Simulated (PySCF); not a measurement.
C3H5GeNO, SMILES [N]1[Ge@H]([O]C=1)[CH]=C.

The structure is a stationary point at PBE0-D3(BJ)/def2-SVP. The structure was generated by enumeration; whether it is a known compound was not checked. The values are those of a single conformer.

Two levels are set side by side: TDDFT-PBE/def2-SVPD (PySCF) and TDDFT-ωB97X/def2-SVPD (PySCF). Vertical, same geometry. The lowest singlet is HOMO→LUMO 98 % with PBE and HOMO→LUMO 52 %, HOMO→LUMO+3 19 %, HOMO→LUMO+2 17 % with the other functional; states are paired by order. Differences are taken from unrounded values.

```json
[
 {"quantity": "lowest singlet excitation (eV)", "TDDFT-ωB97X": "5.71", "TDDFT-PBE": "3.90", "TDDFT-PBE minus TDDFT-ωB97X": "-1.80"},
 {"quantity": "lowest triplet excitation (TDA) (eV)", "TDDFT-ωB97X": "4.27", "TDDFT-PBE": "3.60", "TDDFT-PBE minus TDDFT-ωB97X": "-0.67"}
]
```

Functionals without exact exchange tend to place singlet excitations lower, as here. Differences between two approximate levels are no errors against the true value.

Rough cost on one machine, each run with all the roots and properties that it gave: TDDFT-ωB97X against TDDFT-PBE about 6 times.
